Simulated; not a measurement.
Reactions of BrHMg (`[MgH][Br]`).

Computed with an electronic-structure code on PBE0-D4/def2-TZVP structures; ΔE is electronic, products minus reactants. CCSD(T)/CBS is the MP2 limit (def2-TZVPP, def2-QZVPP) plus CCSD(T) − MP2 in def2-TZVPP, frozen cores. This one scheme is used for every species, atoms too. Functionals use def2-TZVPP. Open shells (•) are unrestricted, without spin–orbit coupling. Spin–orbit coupling would lower the free atoms: a little for F. def2 core potentials past Kr. For Br, Mg, Sn outer-core shells are correlated without core-valence functions, so the limit isn't a true one: a few kJ/mol of doubt a bond, and 10 to 20 or more in all where bonds break to atoms. Scalar relativity is left out up to krypton. One conformer a species, not always the lowest.

```
                                                                 reaction  B2PLYP (kJ/mol)  CCSD(T)/CBS(def2) (kJ/mol)
`[MgH][Br]` + `C[O][SnH]([OH])[OH]` → `[OH][MgH]` + `C[O][SnH]([OH])[Br]`               11                           6
                                     `[MgH][Br]` + F• → `[Mg][Br]`• + H–F             -286                        -284
                                    `[MgH][Br]` + HCl → `[MgH][Cl]` + HBr                8                           9
                                    `[MgH][Br]` + H₂O → `[OH][MgH]` + HBr               88                          90
```

Largest T1 diagnostic: 0.014, for `C[O][SnH]([OH])[OH]`.

Wall-clock times of runs on species here (2 to 11 atoms): PBE0-D4/def2-TZVPP single point (10 runs), 0.15 to 7 s each on 2 to 4 threads; MP2/def2-QZVPP single point (2 runs), 6.5 to 15 s each on 2 to 4 threads, plus one NVIDIA H100 GPU for one of the runs. They ran on various AMD EPYC, Arm Neoverse and Intel Xeon processors (where recorded). Some hosts and some GPUs were shared with other jobs. The program was a development build.
